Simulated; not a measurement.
Bonds to the group Y in adamantane-like cage (HSi)3(YSi)O6. Gas-phase values, no solvent. Each species was relaxed from one start; no search for lower structures was made at this level. Strings in code marks are SMILES.

The LUMO from two functionals at the same geometries (B3LYP-D3(BJ)/def2-SVP), both: PBE-D3(BJ)/def2-SVP and B3LYP-D3(BJ)/def2-SVP. B3LYP has the VWN-RPA correlation part, as in Gaussian.

```tsv
species	PBE-D3(BJ)/def2-SVP (eV)	B3LYP-D3(BJ)/def2-SVP (eV)
Y = ethyl	0.07	0.84
Y = tert-butyl (adamantane-like cage (HSi)3(tert-butylSi)O6)	0.10	0.89
Y = 2,2,2-trifluoroethyl (adamantane-like cage (HSi)3(2,2,2-trifluoroethylSi)O6)	-0.21	0.57
Y = cyclopentyl (adamantane-like cage (HSi)3(cyclopentylSi)O6)	0.11	0.89
```

Over these rows, drawn at random from the members with no instability flagged (it was tested for open shells, ions and some series alone), PBE minus B3LYP-D3(BJ): mean -0.78 eV, from -0.79 eV to -0.77 eV.
